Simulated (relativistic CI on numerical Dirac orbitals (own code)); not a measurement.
# Electric-dipole transitions in Fl II

Computed by Dirac-Coulomb-Breit CI, separate exchange-only KLI orbitals for each configuration, QED by a radiative potential, valence Slater integrals scaled by 0.85, P86 correlation energy added to each configuration (own radial code, finite nucleus).

Configuration list (outside the closed core [Rn] 5f14 6d10): 7s²7p, 7s²7d, 7s²8s, 7s7p², 7s²8p, 7s²9s, 7s²8d, 7s²9p, 7s²6f, 7s²10s, 7s²7f, 7s²5g, 7s²9d, 7s²10p, 7s²8f, 7p³, 7s7p7d. Levels of other configurations are missing.

```tsv
λ vac (nm)	Lower	Upper	A (s⁻¹)	log gf	S velocity/length
96.956	7s²7p ²P°1/2 [1]	7s7p² ⁴P3/2 [9]	1.89e+08	-0.97	1.14
107.98	7s²7p ²P°1/2 [1]	7s²7d ²D3/2 [6]	1.15e+09	-0.10	0.84
130.95	7s²7p ²P°1/2 [1]	7s²8s ²S1/2 [4]	9.42e+08	-0.31	0.73
135.73	7s²7p ²P°1/2 [1]	7s7p² ⁴P1/2 [3]	3.23e+08	-0.75	0.60
162.32	7s²7p ²P°3/2 [2]	7s7p² ⁴P3/2 [9]	4.55e+07	-1.14	1.20
194.10	7s²7p ²P°3/2 [2]	7s²7d ²D5/2 [7]	7.68e+08	0.42	0.79
195.77	7s²7p ²P°3/2 [2]	7s²7d ²D3/2 [6]	1.46e+08	-0.47	0.77
410.47	7s7p² ⁴P1/2 [3]	7s²8p ²P°3/2 [8]	9.37e+06	-1.02	0.86
461.45	7s²8s ²S1/2 [4]	7s²8p ²P°3/2 [8]	1.55e+08	0.30	0.88
585.91	7s7p² ⁴P1/2 [3]	7s²8p ²P°1/2 [5]	5.58e+06	-1.24	1.09
695.62	7s²8s ²S1/2 [4]	7s²8p ²P°1/2 [5]	6.28e+07	-0.04	0.80
806.68	7s²8p ²P°1/2 [5]	7s7p² ⁴P3/2 [9]	1.39e+06	-1.27	0.52
```

Terms are leading LS components. Brackets give the number of a level in order of energy, since labels repeat. The list gives strong lines, with weight on those to low levels, among the lowest 9 of 61 levels, so that lines to higher ones, which can be the strongest, are missing, and without lines across small gaps between configurations, and without 2 lines that miss the measured interval by over 3.5 %, start from a term whose rates miss tabulated ones by over 60 %, have gauges far apart or, lacking measured levels, span too small a gap for the errors found; lines with a level outside our table were not tested and can miss by more. Levels whose partners in the same complex of configurations lie outside the list can be far off, and so can their lines. Rates are taken at the computed energies, electric ones in the length gauge. A velocity-to-length ratio far from 1 marks an uncertain rate.

Correlation outside the listed configurations is missing or only estimated: errors of thousands of cm⁻¹ between configurations and terms are usual at this charge. Rates and lifetimes follow the computed energies and can be off by large factors. The fine structure of a lone outer electron comes out too small, for d and f at times inverted, and misplaced configurations move strength between like terms.

Time and hardware: the run behind this needed 3.4 s (wall time) on one thread (processor not recorded).
